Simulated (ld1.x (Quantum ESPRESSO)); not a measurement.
BP86 ultrasoft dataset for Hf, scalar-relativistic all-electron reference.

```
Element                 : Hf
Generator               : ld1.x (Quantum ESPRESSO) 7.5
Type                    : ultrasoft
Functional              : BP86
Relativity              : scalar-relativistic
Frozen core             : [Kr] 4d10
Valence charge          : 26
Reference configuration : 4f14 5s2 5p6 5d2 6s2 6p0
Partial waves           : 5s (bound): rcut 1.45, rcutus 1.55 bohr; 6s (bound): rcut 1.45, rcutus 1.55 bohr; 5p (bound): rcut 1.75, rcutus 1.95 bohr; 6p (bound, empty): rcut 1.75, rcutus 1.95 bohr; 5d (bound): rcut 1.80, rcutus 2.30 bohr; 5d channel at 0.2 Ry: rcut 1.80, rcutus 2.30 bohr; 4f (bound): rcut 0.55, rcutus 0.70 bohr; 4f channel at 0.65 Ry: rcut 0.55, rcutus 0.70 bohr
Local potential         : all-electron potential smoothed inside 1.85 bohr (lloc = -1)
Core correction         : none
Augmentation charge     : PSQ, radius 0.60 bohr
```

(1) Does the generator finish with these settings?

## Answers

(1) No. ld1.x (Quantum ESPRESSO) 7.5 stopped with "chargeps: negative rho": the spherical valence density built from the smooth waves and the augmentation charge turned negative at some radius.

The calculation behind this lasted 0.13 s of wall time on one thread (processor not recorded).
